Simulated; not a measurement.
An input meant for Cu(hfac)(PH3) (C₅H₄CuF₆O₂P) (charge 0, singlet).

```yaml
crystal:
  periodic: [false, false, false]
  atoms:
    - {symbol: Cu, position_ang: [-1.957887, -3.305811, 0.580141]}
    - {symbol: O, position_ang: [2.242393, -2.496875, -0.167128]}
    - {symbol: C, position_ang: [3.205756, 0.096490, -0.541828]}
    - {symbol: C, position_ang: [6.561851, 0.222079, -1.072744]}
    - {symbol: F, position_ang: [7.301891, -1.500643, -3.372850]}
    - {symbol: F, position_ang: [8.003944, -0.779308, 1.324892]}
    - {symbol: F, position_ang: [7.542212, 2.972945, -1.640499]}
    - {symbol: C, position_ang: [1.625464, 2.766997, -0.504676]}
    - {symbol: C, position_ang: [-1.426709, 2.933517, 0.031570]}
    - {symbol: C, position_ang: [-2.876763, 6.008113, 0.111236]}
    - {symbol: F, position_ang: [-5.204698, 6.096408, -1.724900]}
    - {symbol: F, position_ang: [-1.009705, 8.188056, -0.673490]}
    - {symbol: F, position_ang: [-3.851315, 6.592432, 2.858379]}
    - {symbol: O, position_ang: [-3.221994, 0.849230, 0.507297]}
    - {symbol: H, position_ang: [2.833273, 4.815987, -0.888826]}
    - {symbol: P, position_ang: [-4.340093, -7.335382, 1.181838]}
    - {symbol: H, position_ang: [-3.043411, -9.793055, 2.676171]}
    - {symbol: H, position_ang: [-5.276734, -8.911663, -1.381530]}
    - {symbol: H, position_ang: [-7.107475, -7.419538, 2.696968]}
basis:
  gaussian: {orbitals: "6-31G*"}
hamiltonian: {xc: {name: wB97X}}
```

```sh
$ dft run in.yaml --threads 2 --pin off --events-out ev --progress --plain --max-ram 32768MiB --backend cuda --devices 0, --max-vram 18GiB
```

It prints (some lines left out):

```
Functional definition: wB97X
2357 factors; integrals over basis functions are off by at most 6.7e-4 eV
498 factors; integrals over basis functions are off by at most 1.1e-3 eV
mean field evaluation 1: about -79291.9858 eV, gradient 1.9e2 eV
mean field evaluation 2: about -75176.3068 eV, gradient 7.0e2 eV
mean field evaluation 4: about -78839.5447 eV, gradient 3.5e2 eV
mean field evaluation 8: about -79451.7567 eV, gradient 1.0e1 eV
mean field evaluation 16: about -79454.9009 eV, gradient 3.1e-1 eV
mean field evaluation 32: about -79454.9011 eV, gradient 7.9e-6 eV
mean field -79454.90111497 eV, -2919.9137595089 hartree, gradient 7.8e-6 eV, S^2 0.000000; 6 other end points of the search recorded, 0 dependent functions left out
reference -79454.90104315 eV, -2919.9137568694 hartree; 74, 74 occupied and 184, 184 virtual orbitals, 2357 factors
Total energy: -79454.90104315 eV, -2919.9137568694 hartree
```

What is wrong with this run?

The geometry is stretched to more than twice its size. Self-consistency was reached. The result belongs to that input, not to the species as meant.

The run behind this (19 atoms in its input) took 21 s on one NVIDIA H100 GPU, with 2 threads of AMD EPYC 7R13. The host and GPU were shared with other jobs. The program was a development build.
